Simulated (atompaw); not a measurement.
neptunium: PAW (atompaw) pseudisation with PBE, scalar-relativistic reference atom.

Input for atompaw 4.2.0.5:

```
Np 93
GGA-PBE scalarrelativistic loggrid 2001 logderivrange -6 5 276
7 7 6 5 0 0
7 0 1
7 1 0
6 2 1
5 3 4
0 0 0
c
c
c
c
c
v
v
c
c
c
c
v
v
c
c
c
v
c
v
3
3.00 2.55 2.75 1.75
n
n
y
0.8
n
y
0.35
n
custom rrkj vanderbiltortho sinc
4 -0.5 ultrasoft
2.15
1.95
2.55
3.00
3.00
3.00
3.00
1.15
PWSCFOUT
UPFDX 0.0125d0 UPFXMIN -7.d0 UPFZMESH 93.d0
END
```

Command:

```bash
atompaw < Np.input > Np.log
```

The program printed (summary file):

```
[... start of the log left out ...]
         rc =    3.0198416647926356
        irc =         1529
   rc_shape =    2.5563566193606952
    rc_vloc =    2.7592289139914321
    rc_core =    1.7571300234249663
   Vloc: Non norm-conserving form with l= 4;e=  -5.0000E-01
   Projector type: RRKJ pseudization + Vanderbilt ortho.
   Sinc^2 compensation charge shape zeroed at   2.5564E+00

 Number of basis functions     8
 No.   n  nodes  l      Energy         Cp coeff         Occ
  1    6    5    0   -0.4125835E+01  0.8723226E+01  0.2000000E+01
  2    7    6    0   -0.6942280E+00  0.1200614E+02  0.1000000E+01
  3    6    4    1   -0.2217184E+01 -0.5837945E+01  0.6000000E+01
  4    7    5    1   -0.3952012E+00 -0.2862133E+01  0.0000000E+00
  5    6    3    2   -0.5803191E+00 -0.2066796E+02  0.1000000E+01
  6  999    4    2    0.8000000E+00 -0.4670042E+00  0.0000000E+00
  7    5    1    3   -0.7656405E+00 -0.3178030E+01  0.4000000E+01
  8  999    2    3    0.3500000E+00 -0.2574735E+00  0.0000000E+00

 Eigenvalues of overlap operator (in the basis of projectors):
    1       -1.23086760E+00
    2        3.96237156E-02
    3        1.96791145E-01
    4        1.38878933E+00
    5        1.08466869E+01
    6        1.86944860E+01
    7        2.73188168E+01
    8        5.98796509E+01

The overlap operator has at least one negative eigenvalue!
It might be not positive definite...
Program is stopping.
This probably means that your projectors are too similar
or that your PAW basis is incomplete.
Advice: try to change your input parameters (f.i. : reference energies).
```

The run stopped because the overlap operator built from these waves and projectors is not positive definite.

The run took about 14 s on one core of a shared server CPU.
